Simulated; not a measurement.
Numerical settings for neutral oganesson, [Rn] 5f14 6d10 7s2 7p6. Method: scalar-relativistic Kohn-Sham, PBE, spin-polarised, spherical densities, point nucleus; computed with a radial shooting solver on a logarithmic mesh with Libxc functionals. The defaults (mesh step 0.008 in ln r, mesh end at 40 bohr or more with all orbitals vanishing there, Anderson mixing 0.5 over 9 steps, residual threshold near 1e-9 with the energy settled to 1e-9 hartree or 1e-11 of itself, here a cap of 95 iterations) give E = -54493.026 hartree and 7p at -7.089 eV in 14 iterations. Run on one thread of a shared host, so times are rough (Arm Neoverse N1): 0.54 s of CPU time, 0.54 s wall, 14 iterations on 2728 mesh points. One setting is changed at a time: mesh step in ln r 0.02; mesh step in ln r 0.012; mesh step in ln r 0.08; mesh end (bohr) 400; mesh end (bohr) 5; residual threshold 0.001; residual threshold 1e-13; mixing 1; linear mixing, mixing 0.2; linear mixing, mixing 1; mixing history 2; iteration cap 3. Which runs fail to converge, and which converge to a wrong energy?

Answer. Not converged within the cap: mesh step in ln r 0.08; linear mixing, mixing 1; iteration cap 3. Settings that end as converged yet miss the energy by more than 1 mhartree: mesh end (bohr) 5 (+0.176 hartree).
